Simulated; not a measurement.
Results of a calculation; reference values are marked as such.
Q: Spin polarisation of the 4d4 shell in the technetium ion Tc3+. Start: [Kr] 4d(up 2, down 2); electrons of 4d are moved from spin down to spin up, other shells keep equal spins. Level of theory: scalar-relativistic Kohn-Sham, PBE, spin-polarised, spherical densities, finite nucleus; Fermi nuclear charge, rms radius of each element as measured or else 0.836 A^(1/3) + 0.57 fm (a radial shooting solver on a logarithmic mesh with Libxc functionals). Estimate the energy gained and the exchange splitting at a moment of 4 Bohr magnetons.

A: At moment 4 the spin-polarisation energy is -3.315 eV and the 4d exchange splitting 3.367 eV, that is 0.842 eV per Bohr magneton; E = -I m^2/4 would give I = 0.829 eV.

Timing: of two timed runs behind this, the shorter took 0.22 s of wall time and the longer 0.25 s, on one thread (processor not recorded).
